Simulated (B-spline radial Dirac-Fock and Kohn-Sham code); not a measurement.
# Photoelectron lines of Ac⁺ at 101 eV

System: actinium as Ac⁺ in the configuration [Rn] 7s2.

Method: the independent-particle Dirac-Slater model, thresholds from Dirac-Fock. Computed with a radial finite-basis atomic code. The asymmetry parameter β is from the dipole term alone. Kinetic energies are from the vacuum level.

The last column is dσ/dΩ = σ/(4π) · [1 + β P₂(cos θ)] at θ = 0° from the polarisation vector of linearly polarised light.

```tsv
subshell	electrons	binding (eV)	kinetic (eV)	σ (kb)	β	dσ/dΩ (kb/sr)
5d3/2	4	99.57	1.43	3900	-0.26	230
5d5/2	6	93.36	7.64	5570	0.30	576
6s	2	55.86	45.14	60.2	-0.14	4.12
6p1/2	2	36.69	64.31	202	1.32	37.2
6p3/2	4	29.48	71.52	212	0.09	18.3
7s	2	10.54	90.46	11.8	0.65	1.54
```

Branching ratios of the spin-orbit partners (statistical value in brackets): 5d 1.43 (1.50), 6p 1.05 (2.00).

At such low photon energies correlation between channels can change these cross sections by tens of per cent.

Run: 6.5 s of CPU time on 1 thread of Intel(R) Xeon(R) Platinum 8375C CPU @ 2.90GHz (shared host), peak memory 0.50 GiB.
